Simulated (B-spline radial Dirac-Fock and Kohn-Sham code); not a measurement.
# The L2-M23M23 Auger spectrum of Mt⁸⁴⁺

System: Mt⁸⁴⁺, configuration [Ar] 3d7 (predicted ground configuration).

Level of theory: Dirac-Fock ΔSCF + Breit + QED; a radial B-spline solver. The two-hole levels come from diagonalising the Coulomb interaction among the jj configurations; intensities are independent-particle Coulomb rates. Kinetic energies are from the vacuum level. The model has no electron correlation. Open outer shells are spectators and are not coupled to the holes.

```csv
kinetic energy (eV),J,leading jj holes (weight),leading LS term (weight),intensity (%)
10427.8,0,M2M2 (1.00),³P0 (0.66),33.2
12852.2,2,M2M3 (1.00),¹D2 (0.67),45.1
12867.1,1,M2M3 (1.00),³P1 (1.00),21.0
15238.7,0,M3M3 (1.00),¹S0 (0.66),0.3
15270.5,2,M3M3 (1.00),³P2 (0.67),0.4
```

The strongest line, by its leading LS label ¹D2, lies at 12852.2 eV. The mean weight of the leading component is 1.00 in jj and 0.73 in LS coupling, so jj labels describe these levels better.

Values without a named source are computed, but for edge energies of neutral atoms, which are taken from tables.
